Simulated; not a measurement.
`C[S][Zn][S]C` + `S[SiH2]S` → `C[S][Zn][SH]` + `CS[SiH2]S`  (redistribution)

Program: an electronic-structure code. Geometries: PBE0-D4/def2-TZVP. ΔE: electronic, gas phase. CCSD(T)/CBS adds triple-zeta CCSD(T) − MP2 to the extrapolated MP2 energy (def2 sets, frozen cores). DFT in def2-TZVPP. HSE06 is defined as in plane-wave codes. Scalar relativity is left out up to krypton. One conformer a species, not always the lowest.

```csv
level,ΔE (eV)
PBE-D4,-0.21
revPBE-D4,-0.21
HSE06-D4,-0.22
PBE-QIDH,-0.22
PBE0,-0.21
BHLYP,-0.20
CCSD/def2-TZVPP,-0.21
SCS-MP2/def2-QZVPP,-0.21
```

(1) What does CCSD(T)/CBS give? (Best estimate.)

Largest T1 diagnostic among the species: 0.014.

## Answers

(1) Computed: -0.22 eV. The listed levels differ from it by 0.01, 0.01, 0.00, 0.00, 0.01, 0.02, 0.01, 0.01 eV.

From BLYP to BHLYP (50 % exact exchange), in def2-TZVPP and without D4, ΔE moves by −0.03 eV. Leaving LDA and LC-ωPBE aside and taking each functional with its dispersion term where it has one, the values, not all of them listed here, spread over 0.02 eV, from r2SCAN0-D4 to B2PLYP. LDA lies −0.04 eV from PBE without D4.

Wall times of runs on species here: CCSD(T)/def2-TZVPP single point (2 runs), 30 s to 4.8 min each. They ran on 2 threads of AMD EPYC 7B13 (where recorded). Some shared hosts; development build.
